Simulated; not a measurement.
Values are calculated unless marked as measured or tabulated.
Task: These are the eigenvalues of the occupied orbitals of an atom or ion with whole-number occupations (hartree). Level of theory: non-relativistic Kohn-Sham, TPSS, spin-polarised, spherical densities, point nucleus; meta-GGA in the generalised Kohn-Sham scheme (a radial shooting solver on a logarithmic mesh with Libxc functionals).

1s down: -5056.784
1s up: -5056.784
2s up: -906.3904
2s down: -906.3887
2p up: -881.2498
2p down: -881.2485
3s up: -242.0650
3s down: -242.0645
3p up: -229.3803
3p down: -229.3799
3d up: -205.7558
3d down: -205.7548
4s up: -68.14584
4s down: -68.14518
4p up: -61.97183
4p down: -61.97100
4d up: -50.40857
4d down: -50.40732
4f up: -34.17129
4f down: -34.17002
5s up: -17.73833
5s down: -17.73614
5p up: -15.11031
5p down: -15.10821
5d up: -10.37899
5d down: -10.37666
6s up: -4.71435
6s down: -4.68760
5f up: -4.48653
5f down: -4.48091
6p up: -3.88192
6p down: -3.85149
6d up: -2.55862

Which element is it, and in what charge state? The configuration may be excited. Open shells, if any, are filled with parallel spins first.

Result: Z = 107, bohrium, charge +6: Bh6+ in [Rn] 5f14 6d1. The list shows which subshells hold electrons but not how many an open one holds; the 1s level, -5056.8 hartree, gives Z - s = 100.6 by -(Z - s)^2/2, which with screening narrows Z to a few neighbours, and the depths of the outer levels then fix element, charge and occupations together.

Run time: the calculation behind this needed 0.21 s (wall time) on one thread (processor not recorded).
